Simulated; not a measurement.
The cluster Cr₃P₃. The state is a doublet with charge 0. Geometry relaxed at PBE0-D4/def2-SVP.

```xyz
6

Cr    0.112    0.148   -1.544
Cr   -1.681   -0.340    0.314
Cr    0.852   -0.686    1.014
P     1.588    1.337    0.057
P    -0.472    1.576    0.604
P    -0.398   -2.035   -0.445
```

The charge 0 doublet is spin-contaminated (final ⟨S²⟩ up to 6.54, 0.75 for a pure state). At PBE0-D4/def2-TZVP a quartet of charge 0 lies 1.12 eV below the doublet, each at its own geometry. The structure comes from a short search, and lower isomers may exist.

Problem. Estimate the harmonic wavenumbers at UKS PBE0-D4/def2-SVP (unscaled). Is this a minimum?

Solution. 94, 124, 137, 152, 184, 224, 229, 247, 298, 336, 418, 492 cm⁻¹. Yes, no mode is imaginary beyond noise. Zero-point energy 17.5 kJ/mol. Hardware: 4 threads of Arm Neoverse V2 on a shared host. Wall time 4.2 min, peak host memory 1 GiB.
